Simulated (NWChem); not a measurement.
|  | SMILES | formula | geometry optimised at |
|---|---|---|---|
| A | O=C[C@@H]1C=CO1 | C4H4O2 | PBE0/def2-SVP |
| B | C1=N[SiH2]N=C1 | C2H4N2Si | PBE0/def2-SVP |
| C | C(=N/[SiH3])/C#N | C2H4N2Si | PBE0/def2-SVP |
| D | N#C/N=C\[SiH3] | C2H4N2Si | PBE0/def2-SVP |

Problem. Rank by dipole moment, lowest first, as NWChem gives it at B3LYP/def2-TZVP. Flexible species stand in one conformer each, which need not be the lowest.

Solution. B (1.12 D), C (1.97 D), A (2.76 D), D (4.50 D)
